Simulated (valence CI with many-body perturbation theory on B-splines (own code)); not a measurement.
## Og84+: electric-dipole lines

Calculated by relativistic CI+MBPT: six valence electrons over a frozen Dirac-Fock core [Ar] 3d10, radial functions for each j: 9 s, 9 p, 8 d, 6 f, 3 g, 1 h, with the one-electron correlation potential Σ1, the two-electron term Σ2, the three-electron term Σ3, Breit, model QED; selected CI, second order for the rest, scaled by the run's own slope (own B-spline code, finite nucleus).

No measured spectrum was set against this ion. As an estimate, large intervals hold to a few tenths of a per cent, small ones and those within an open d or f shell to about a per cent. Among the levels kept, up to 700 cm⁻¹ of a level comes from second order outside the variational space, and about a tenth of that is noise between levels of different J, which matters for small intervals. The start configuration was taken from a lighter ion of the sequence.

Lines 1 to 50 of 159 in falling wavelength, among levels below 100.620 Ry, chosen from the strongest by gf and those to the six lowest levels. Wavelengths and rates use the calculated energies. Electric multipoles are in the length gauge with retardation, E1 and E2 with the static RPA response of the core. Weak lines are less certain than strong ones. Lines between different terms over intervals too small for the method are left out, as are lines whose strength nearly cancels. The highest levels of a list are the least certain.

Levels are named by their leading jj configuration (3d3/2^4 stands for four electrons in 3d with j = 3/2), which in mixed levels can hold well under half, so a name can repeat and another be missing.

```tsv
λ vac (nm)	Upper	Lower	A (s⁻¹)	S (a.u.) with core polarisation	S without
16.83	(4s^2 4p1/2^2 4d3/2^2) J=2	(4s^2 4p1/2^2 4p3/2 4d5/2) J=1	2.56e+06	3.01e-05	3.10e-05
15.20	(4s^2 4p1/2^2 4d3/2^2) J=2	(4s^2 4p1/2^2 4p3/2 4d5/2) J=3	2.56e+06	2.22e-05	2.31e-05
10.19	(4s^2 4p1/2^2 4d3/2 4f5/2) J=3	(4s^2 4p1/2^2 4d5/2^2) J=4	9.75e+06	3.56e-05	3.69e-05
6.713	(4s^2 4p1/2^2 4d3/2 4f7/2) J=4	(4s^2 4p1/2^2 4d5/2^2) J=4	2.64e+07	3.55e-05	3.68e-05
6.684	(4s^2 4p1/2^2 4d3/2 4f7/2) J=3	(4s^2 4p1/2^2 4d5/2^2) J=2	1.18e+07	1.22e-05	1.26e-05
6.501	(4s^2 4p1/2^2 4d3/2 4f7/2) J=3	(4s^2 4p1/2^2 4d5/2^2) J=4	7.51e+07	7.13e-05	7.40e-05
6.425	(4s^2 4p1/2^2 4d3/2 4f7/2) J=2	(4s^2 4p1/2^2 4d5/2^2) J=2	2.36e+07	1.55e-05	1.61e-05
5.345	(4s^2 4p1/2^2 4d3/2 4f5/2) J=2	(4s^2 4p1/2^2 4p3/2 4f7/2) J=2	4.49e+07	1.69e-05	1.75e-05
5.218	(4s^2 4p1/2^2 4d3/2 4f5/2) J=4	(4s^2 4p1/2^2 4p3/2 4f7/2) J=4	6.74e+07	4.25e-05	4.43e-05
5.173	(4s^2 4p1/2^2 4d3/2 4f5/2) J=4	(4s^2 4p1/2^2 4p3/2 4f7/2) J=3	1.90e+07	1.17e-05	1.21e-05
5.040	(4s^2 4p1/2^2 4d3/2 4f5/2) J=3	(4s^2 4p1/2^2 4p3/2 4f7/2) J=2	4.17e+07	1.84e-05	1.90e-05
4.785	(4s^2 4p1/2^2 4d3/2 4f5/2) J=3	(4s^2 4p1/2^2 4p3/2 4f7/2) J=4	8.20e+08	3.10e-04	3.21e-04
4.747	(4s^2 4p1/2^2 4d3/2 4f5/2) J=3	(4s^2 4p1/2^2 4p3/2 4f7/2) J=3	1.75e+08	6.46e-05	6.70e-05
4.181	(4s^2 4p1/2^2 4d3/2 4f5/2) J=4	(4s^2 4p1/2^2 4p3/2 4f5/2) J=4	1.47e+10	4.76e-03	4.94e-03
4.033	(4s^2 4p1/2^2 4d3/2 4d5/2) J=3	(4s^2 4p1/2^2 4p3/2 4d5/2) J=3	9.23e+09	2.09e-03	2.17e-03
4.026	(4s^2 4p1/2^2 4d3/2 4d5/2) J=2	(4s^2 4p1/2^2 4p3/2 4d5/2) J=1	1.77e+10	2.85e-03	2.96e-03
4.005	(4s^2 4p1/2^2 4d3/2 4d5/2) J=4	(4s^2 4p1/2^2 4p3/2 4d5/2) J=3	6.69e+09	1.91e-03	1.98e-03
3.946	(4s^2 4p1/2^2 4d3/2 4f5/2) J=2	(4s^2 4p1/2^2 4p3/2 4f5/2) J=1	3.72e+10	5.64e-03	5.85e-03
3.944	(4s^2 4p1/2^2 4d3/2 4d5/2) J=1	(4s^2 4p1/2^2 4p3/2 4d5/2) J=1	2.11e+10	1.91e-03	1.98e-03
3.940	(4s^2 4p1/2^2 4p3/2 4d3/2) J=1	(4s^2 4p1/2^2 4p3/2^2) J=0	4.49e+10	4.06e-03	4.22e-03
3.936	(4s^2 4p1/2^2 4d3/2 4f7/2) J=3	(4s^2 4p1/2^2 4p3/2 4f7/2) J=2	5.17e+10	1.09e-02	1.13e-02
3.933	(4s^2 4p1/2^2 4d3/2 4f5/2) J=4	(4s^2 4p1/2^2 4p3/2 4f5/2) J=3	1.42e+10	3.85e-03	3.99e-03
3.926	(4s^2 4p1/2^2 4d3/2 4d5/2) J=2	(4s^2 4p1/2^2 4p3/2 4d5/2) J=3	3.14e+10	4.69e-03	4.87e-03
3.910	(4s^2 4p1/2^2 4d3/2 4f5/2) J=2	(4s^2 4p1/2^2 4p3/2 4f5/2) J=2	4.35e+07	6.42e-06	6.51e-06
3.898	(4s^2 4p1/2^2 4d3/2 4f5/2) J=3	(4s^2 4p1/2^2 4p3/2 4f5/2) J=4	2.99e+10	6.12e-03	6.34e-03
3.849	(4s^2 4p1/2^2 4d3/2 4f7/2) J=4	(4s^2 4p1/2^2 4p3/2 4f7/2) J=4	2.41e+10	6.11e-03	6.33e-03
3.849	(4s^2 4p1/2^2 4d3/2^2) J=2	(4s^2 4p1/2^2 4p3/2 4d3/2) J=3	4.76e+10	6.70e-03	6.95e-03
3.847	(4s^2 4p1/2^2 4d3/2^2) J=2	(4s^2 4p1/2^2 4p3/2 4d3/2) J=1	5.71e+10	8.02e-03	8.32e-03
3.844	(4s^2 4p1/2^2 4d3/2 4f7/2) J=2	(4s^2 4p1/2^2 4p3/2 4f7/2) J=2	3.16e+10	4.43e-03	4.59e-03
3.843	(4s^2 4p1/2^2 4d3/2 4f5/2) J=2	(4s^2 4p1/2^2 4p3/2 4f5/2) J=3	3.09e+10	4.33e-03	4.49e-03
3.829	(4s^2 4p1/2^2 4p3/2 4d3/2) J=2	(4s^2 4p1/2^2 4p3/2^2) J=2	6.32e+10	8.75e-03	9.07e-03
3.825	(4s^2 4p1/2^2 4d3/2 4f7/2) J=4	(4s^2 4p1/2^2 4p3/2 4f7/2) J=3	5.00e+10	1.24e-02	1.29e-02
3.817	(4s^2 4p1/2^2 4d3/2 4f7/2) J=4	(4s^2 4p1/2^2 4p3/2 4f7/2) J=5	3.20e+10	7.91e-03	8.20e-03
3.805	(4s^2 4p1/2^2 4d3/2 4d5/2) J=3	(4s^2 4p1/2^2 4p3/2 4d5/2) J=2	3.89e+10	7.41e-03	7.68e-03
3.778	(4s^2 4p1/2^2 4d3/2 4f7/2) J=3	(4s^2 4p1/2^2 4p3/2 4f7/2) J=4	4.74e+10	8.82e-03	9.15e-03
3.755	(4s^2 4p1/2^2 4d3/2 4f7/2) J=3	(4s^2 4p1/2^2 4p3/2 4f7/2) J=3	2.22e+08	4.06e-05	4.20e-05
3.754	(4s^2 4p1/2^2 4d3/2^2) J=2	(4s^2 4p1/2^2 4p3/2 4d3/2) J=2	6.76e+10	8.83e-03	9.16e-03
3.744	(4s^2 4p1/2^2 4d3/2 4f5/2) J=3	(4s^2 4p1/2^2 4p3/2 4f5/2) J=2	5.07e+10	9.19e-03	9.53e-03
3.736	(4s^2 4p1/2^2 4p3/2 4d3/2) J=1	(4s^2 4p1/2^2 4p3/2^2) J=2	1.02e+11	7.87e-03	8.16e-03
3.735	(4s^2 4p1/2^2 4d3/2 4f7/2) J=5	(4s^2 4p1/2^2 4p3/2 4f7/2) J=4	4.45e+10	1.26e-02	1.30e-02
3.735	(4s^2 4p1/2^2 4p3/2 4f5/2) J=2	(4s^2 4p1/2^2 4p3/2 4d5/2) J=1	1.22e+10	1.57e-03	1.63e-03
3.734	(4s^2 4p1/2^2 4p3/2 4d3/2) J=3	(4s^2 4p1/2^2 4p3/2^2) J=2	2.34e+10	4.22e-03	4.38e-03
3.709	(4s^2 4p1/2^2 4p3/2 4f5/2) J=3	(4s^2 4p1/2^2 4p3/2 4d5/2) J=3	3.07e+10	5.42e-03	5.61e-03
3.709	(4s^2 4p1/2^2 4d3/2 4d5/2) J=2	(4s^2 4p1/2^2 4p3/2 4d5/2) J=2	3.15e+09	3.96e-04	4.11e-04
3.705	(4s^2 4p1/2^2 4d3/2 4f7/2) J=5	(4s^2 4p1/2^2 4p3/2 4f7/2) J=5	7.53e+10	2.08e-02	2.16e-02
3.704	(4s^2 4p1/2^2 4d3/2 4f5/2) J=2	(4s^2 4p1/2^2 4d3/2 4d5/2) J=1	6.45e+09	8.09e-04	8.36e-04
3.703	(4s^2 4p1/2^2 4p3/2 4f5/2) J=1	(4s^2 4p1/2^2 4p3/2 4d5/2) J=1	1.69e+10	1.27e-03	1.31e-03
3.689	(4s^2 4p1/2^2 4d3/2 4d5/2) J=3	(4s^2 4p1/2^2 4p3/2 4d5/2) J=4	3.64e+10	6.32e-03	6.55e-03
3.682	(4s^2 4p1/2^2 4d3/2 4f5/2) J=3	(4s^2 4p1/2^2 4p3/2 4f5/2) J=3	3.95e+10	6.82e-03	7.07e-03
3.671	(4s^2 4p1/2^2 4d3/2 4f7/2) J=2	(4s^2 4p1/2^2 4p3/2 4f7/2) J=3	5.81e+10	7.09e-03	7.36e-03
```

Run time: the run behind this took 11 min of wall time on one thread of Intel Xeon at 2.3 GHz. The host was shared with other jobs, which can slow a run.
